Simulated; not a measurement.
Consider the ligand exchange at the Si–N bond: `CN(C)N[Si](C)(C)C` + `[Li][OH]` → `[Li][O][Si](C)(C)C` + `CN(C)N`.

Isolated molecules relaxed with PBE0-D4/def2-TZVP; ΔE leaves out vibrations. CCSD(T)/CBS is the MP2 limit (def2-TZVPP, def2-QZVPP) plus CCSD(T) − MP2 in def2-TZVPP, frozen cores. This one scheme is used for every species. For Li outer-core shells are correlated without core-valence functions, which leaves a few kJ/mol of doubt a bond. One conformer a species, not always the lowest.

| species | HF/CBS(def2) energy (Eh) |
| --- | --- |
| `CN(C)N[Si](C)(C)C` | -596.66093 |
| `[Li][OH]` | -82.95976 |
| `[Li][O][Si](C)(C)C` | -490.33335 |
| `CN(C)N` | -189.32588 |

(1) Work out ΔE.

Largest T1 diagnostic among the species: 0.013.

## Answers

(1) ΔE = (-490.33335) + (-189.32588) − (-596.66093) − (-82.95976) = -0.03854 Eh = -24.2 kcal/mol. CCSD(T)/CBS gives -19.1 kcal/mol.

The D4 term adds +3.0 kcal/mol with B3LYP and +2.0 kcal/mol with PBE0; it sums over pairs of atoms, weighted by their polarisabilities, and B3LYP, whose exchange is more repulsive, gets the larger term. In def2-TZVPP, CCSD(T) changes the Hartree–Fock value by +4.2 kcal/mol (the triples alone add +0.4 kcal/mol) and MP2 changes it by +5.4 kcal/mol.

B3LYP here is the variant with VWN-RPA as its local correlation; programs differ in this.

Wall-clock times of runs on species here (3 to 24 atoms): PBE0-D4/def2-TZVPP single point (4 runs), 0.51 to 8.1 s each on 2 to 4 threads, plus one NVIDIA H100 GPU for 2 of the runs; PBE0-D4/def2-TZVP vibrational analysis (2 runs), 5.5 s to 3.7 min each on 2 threads, plus one NVIDIA H100 GPU for one of the runs. The processor was AMD EPYC 7R13. The hosts and some GPUs were shared, so the times are rough. The program was a development build.
